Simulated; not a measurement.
Two isomers of CH5FO2Si: A = `O[SiH2]OCF`, B = `CO[SiH](O)F`.

Calculated with an electronic-structure code (gas phase, PBE0-D4/def2-TZVP geometries, no zero-point term in ΔE). CCSD(T)/CBS is the MP2 limit (def2-TZVPP, def2-QZVPP) plus CCSD(T) − MP2 in def2-TZVPP, frozen cores. Functionals use def2-TZVPP. B3LYP here is the variant with VWN-RPA as its local correlation; programs differ in this. One conformer a species, not always the lowest.

(1) Which is lower in electronic energy at CCSD(T)/CBS, and by how much? (An estimate is asked.)

(2) Give E(B) − E(A) in kcal/mol with ωB97M-V, B2PLYP, B3LYP-D4, HF/def2-TZVPP, PBE-D4, MP2/def2-TZVPP, PBE0-D4. (Best estimate.)

Largest T1 diagnostic: 0.012.

Results:

(1) The program gave: B, by 52.0 kcal/mol.

(2) Computed: ωB97M-V -50.2, B2PLYP -50.9, B3LYP-D4 -49.9, HF/def2-TZVPP -51.2, PBE-D4 -47.3, MP2/def2-TZVPP -52.5, PBE0-D4 -48.8. None reverses the order clearly.

From PBE to PBE0 (25 % exact exchange), in def2-TZVPP and without D4, E(B) − E(A) moves by −1.6 kcal/mol.

Wall times of runs on species here (10 atoms): PBE-D4/def2-TZVPP single point (2 runs), 2 to 3.4 s each; CCSD(T)/def2-TZVPP single point (2 runs), 2.1 to 3.5 min each. They ran on 4 threads of Arm Neoverse N1 (where recorded). Some hosts were shared, and the program was a development build.
